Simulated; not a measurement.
Consider the formal exchange of groups at a B–B bond: `BB1CN1` + `CC(F)Br` → `BCC(F)Br` + `B1CN1`.

Calculated with an electronic-structure code (gas phase, PBE0-D4/def2-TZVP geometries, no zero-point term in ΔE). CCSD(T)/CBS adds triple-zeta CCSD(T) − MP2 to the extrapolated MP2 energy (def2 sets, frozen cores). This one scheme is used for every species. DFT in def2-TZVPP. For Br outer-core shells are correlated without core-valence functions, which leaves a few kJ/mol of doubt a bond. Scalar relativity is left out up to krypton. One conformer a species, not always the lowest.

`BB1CN1`:

Cartesian coordinates in Å:
```
B -1.709 -0.106 0.611
B -0.229 -0.125 -0.077
C 1.203 0.559 -0.171
N 0.766 -0.643 -0.839
H -1.874 -0.503 1.729
H -2.658 0.376 0.063
H 1.375 1.432 -0.798
H 1.889 0.464 0.671
H 1.237 -1.455 -1.191
```

`CC(F)Br`:

```xyz
8

C    -0.007    0.389   -0.719
C     0.171   -0.300    0.599
F     0.670   -1.552    0.417
Br   -1.530   -0.445    1.552
H    -0.390    1.398   -0.569
H     0.961    0.445   -1.222
H    -0.704   -0.168   -1.346
H     0.828    0.232    1.287
```

`BCC(F)Br`:

Z-matrix (Å, degrees):
```
C
C 1 1.499
B 1 1.559 2 114.9
H 1 1.102 2 109.2 3 117.5
H 1 1.095 2 110.3 3 -128.2
Br 2 1.958 1 112.1 3 -175.6
F 2 1.361 1 110.0 3 64.3
H 2 1.090 1 113.5 3 -57.1
H 3 1.196 1 121.5 2 14.7
H 3 1.195 1 119.1 2 -168.5
```

`B1CN1`:

Cartesian coordinates in Å:
```
B -0.059 -0.441 -0.845
C -0.174 -0.242 0.700
N 0.303 0.727 -0.293
H -0.155 -1.040 -1.861
H -1.130 -0.023 1.176
H 0.571 -0.648 1.384
H 0.645 1.668 -0.260
```

| level | ΔE (eV) |
| --- | --- |
| r2SCAN | 0.09 |
| PBE0 | 0.07 |
| CCSD(T)/def2-TZVPP | -0.01 |
| HF/def2-QZVPP | -0.04 |

**Question.** What does CCSD(T)/CBS give? (Estimate.)

**Answer.** Computed: -0.01 eV. The listed levels differ from it by 0.10, 0.08, 0.00, -0.03 eV.

Largest T1 diagnostic among the species: 0.015.

From PBE to PBE0 (25 % exact exchange), in def2-TZVPP and without D4, ΔE moves by −0.05 eV.

CCSD(T)/CBS has its own doubt, a few kJ/mol and more with outer-core shells, so smaller differences from it don't rank the levels.

Wall times of runs on species here (7 to 10 atoms): PBE0-D4/def2-TZVPP single point (4 runs), 1.1 to 3.4 s each on 2 to 4 threads; MP2/def2-QZVPP single point (3 runs), 16 to 25 s each on 2 to 4 threads; PBE0-D4/def2-TZVP relaxation (4 runs), 7 to 47 s each on 2 to 4 threads; CCSD(T)/def2-TZVPP single point (4 runs), 8 s to 3.4 min each on 2 to 4 threads; PBE0-D4/def2-TZVP vibrational analysis (3 runs), 29 s to 2.1 min each on 2 threads; CCSD(T)/def2-QZVPP single point, 8.6 min on 2 threads. They ran on various Arm Neoverse and Intel Xeon processors (where recorded). Some hosts were shared with other jobs. The program was a development build.
